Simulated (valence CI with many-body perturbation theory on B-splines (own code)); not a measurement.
Valence orbitals of Fm XCIV

Calculated by relativistic CI+MBPT: five valence electrons over a frozen Dirac-Fock core [He], radial functions for each j: 11 s, 11 p, 10 d, 8 f, 5 g, 2 h, with the one-electron correlation potential Σ1, the two-electron term Σ2, the three-electron term Σ3, Breit, model QED; selected CI, second order for the rest, scaled by the run's own slope (own B-spline code, finite nucleus).

No measured spectrum was set against this ion. As an estimate, large intervals hold to a few tenths of a per cent, small ones and those within an open d or f shell to about a per cent. Among the levels kept, up to 7700 cm⁻¹ of a level comes from second order outside the variational space, and about a tenth of that is noise between levels of different J, which matters for small intervals.

These are the spectroscopic orbitals of the CI (the correlating ones are not listed), shaped by the core and the other valence electrons. h is the expectation value of the core's Dirac-Fock operator, without the valence repulsion; Σ1 is computed up to l = 3 at one energy for each symmetry, that of its lowest orbital but kept below the first core excitation, so for empty shells it is not the orbital's own correlation shift; Breit and QED include the response of the core.

| Orbital | h (hartree) | Σ1 (cm⁻¹) | Breit (cm⁻¹) | QED (cm⁻¹) | ⟨r⟩ (bohr) |
| --- | --- | --- | --- | --- | --- |
| 2s1/2 | -1491.6 | -2109 | 373809 | 526893 | 0.04834 |
| 3s1/2 | -631.97 | -565 | 99578 | 148095 | 0.1172 |
| 4s1/2 | -343.49 | -224 | 38099 | 59353 | 0.2183 |
| 5s1/2 | -214.72 | -110 | 18667 | 29346 | 0.3512 |
| 6s1/2 | -146.62 | -62.1 | 10483 | 16560 | 0.5161 |
| 7s1/2 | -106.38 | -38.3 | 6460 | 10235 | 0.7127 |
| 2p1/2 | -1479.7 | -7519 | 770992 | 89522 | 0.03847 |
| 3p1/2 | -628.75 | -1820 | 193348 | 19061 | 0.1079 |
| 4p1/2 | -342.21 | -705 | 71779 | 7281 | 0.2095 |
| 5p1/2 | -214.09 | -344 | 34903 | 3539 | 0.3430 |
| 6p1/2 | -146.27 | -193 | 19530 | 1982 | 0.5084 |
| 7p1/2 | -106.16 | -119 | 12013 | 1220 | 0.7056 |
| 2p3/2 | -1243.7 | -2473 | 169498 | 94651 | 0.04916 |
| 3p3/2 | -558.39 | -624 | 50211 | 25200 | 0.1236 |
| 4p3/2 | -313.01 | -248 | 29820 | 10193 | 0.2305 |
| 5p3/2 | -199.37 | -123 | 15056 | 5102 | 0.3694 |
| 6p3/2 | -137.86 | -70.0 | 8624 | 2909 | 0.5402 |
| 7p3/2 | -100.92 | -43.6 | 5393 | 1814 | 0.7426 |
| 3d3/2 | -557.37 | -258 | 5843 | 1125 | 0.1036 |
| 4d3/2 | -312.58 | -117 | 3268 | 1006 | 0.2109 |
| 5d3/2 | -199.15 | -61.4 | 1486 | 620 | 0.3502 |
| 6d3/2 | -137.73 | -35.9 | 900 | 388 | 0.5215 |
| 7d3/2 | -100.84 | -22.7 | 581 | 255 | 0.7244 |
| 3d5/2 | -540.77 | -182 | 1710 | 7359 | 0.1083 |
| 4d5/2 | -305.5 | -81.2 | 969 | 3551 | 0.2167 |
| 5d5/2 | -195.52 | -42.4 | 459 | 1908 | 0.3573 |
| 6d5/2 | -135.63 | -24.8 | 280 | 1129 | 0.5299 |
| 7d5/2 | -99.518 | -15.7 | 181 | 720 | 0.7341 |
| 4f5/2 | -305.37 | -17.3 | 31.3 | -759 | 0.1857 |
| 5f5/2 | -195.46 | -10.1 | 26.2 | -353 | 0.3265 |
| 6f5/2 | -135.6 | -6.2 | 14.3 | -193 | 0.4993 |
| 7f5/2 | -99.497 | -4.1 | 10.1 | -117 | 0.7038 |
| 4f7/2 | -302.06 | -15.1 | 9.7 | 767 | 0.1888 |
| 5f7/2 | -193.76 | -8.7 | 8.1 | 428 | 0.3300 |
| 6f7/2 | -134.61 | -5.3 | 4.2 | 259 | 0.5034 |
| 7f7/2 | -98.875 | -3.4 | 3.0 | 167 | 0.7085 |
| 5g7/2 | -193.74 |  | 0.1 | -259 | 0.2877 |
| 6g7/2 | -134.6 |  | 0.1 | -149 | 0.4611 |
| 7g7/2 | -98.868 |  | 0.1 | -93.9 | 0.6664 |
| 5g9/2 | -192.74 |  | 0.0 | 207 | 0.2900 |
| 6g9/2 | -134.02 |  | 0.0 | 121 | 0.4637 |
| 7g9/2 | -98.503 |  | 0.0 | 77.1 | 0.6692 |
| 6h9/2 | -134.02 |  |  |  | 0.4105 |
| 6h11/2 | -133.64 |  |  |  | 0.4124 |

Among the shells of the start configuration 2s2 2p3, Σ1 is largest in size for 2p1/2, where it is 0.0023 % of h.

Lowest root of each symmetry, sizes in configuration state functions:

```
   J  Parity  Roots  Reference  Variational  Second order  Change by selected CI (cm⁻¹)  Change by second order (cm⁻¹)
 1/2    even     33        102        31999        403571                        -64805                          -1655
 3/2    even     36        157        31997        785352                        -63399                          -3223
 5/2    even     36        157        32000       1115597                        -54056                          -3820
 7/2    even     18        110        31976       1138799                        -41665                          -4905
 9/2    even      8         67        31998        815500                        -41628                          -2023
11/2    even      1         27        28723        122234                        -38835                            -23
 1/2     odd     28        101        32000        434172                        -53539                          -1521
 3/2     odd     36        159        31982        916354                        -64000                          -2046
 5/2     odd     31        151        31979       1228653                        -47473                          -4043
 7/2     odd     19        113        31999       1216345                        -39965                          -5413
 9/2     odd      7         65        32000        653640                        -38145                          -2272
11/2     odd      3         33        32000        317447                        -58525                           -207
```

Run time: the run behind this needed 2.2 min (wall time) on one thread of Arm Neoverse V1. The host was shared with other jobs, which can slow a run.
